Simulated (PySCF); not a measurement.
The aim was a calculation of H3AsF2Si (SMILES F[SiH](F)[AsH2]), singlet, at a GFN2-xTB geometry with WB97X/6-31G (PySCF).

The PySCF input:
```python
from pyscf import gto, scf, dft

mol = gto.Mole()
mol.atom = '''
    Si   -0.930746   -0.047939    0.503909
    F    -1.612738    1.331836    0.044548
    F    -1.731821   -1.102310   -0.405199
    As    1.250443   -0.021578   -0.217325
    H    -1.431190   -0.271782    1.848013
    H     1.603350   -1.246231    0.579894
    H     1.694674    0.835495    0.934939
'''
mol.basis = '6-31g'
mol.charge = 0
mol.spin = 0
mol.verbose = 3
mol.build()

mf = dft.RKS(mol)
mf.xc = 'wb97x'
mf.omega = 0.5669
mf.kernel()
```

It wrote (shortened):

```
converged SCF energy = -2726.49570686481
```

What went wrong, and how is it mended?

Omega was given in inverse ångström, but PySCF reads inverse bohr. The run ends without an error, but with the wrong result: -2726.49571 Eh against -2726.44992 Eh for the correct input (-28.73 kcal/mol). Mend: drop the line or give bohr^-1.
```diff
 mf.xc = 'wb97x'
-mf.omega = 0.5669
 mf.kernel()
```
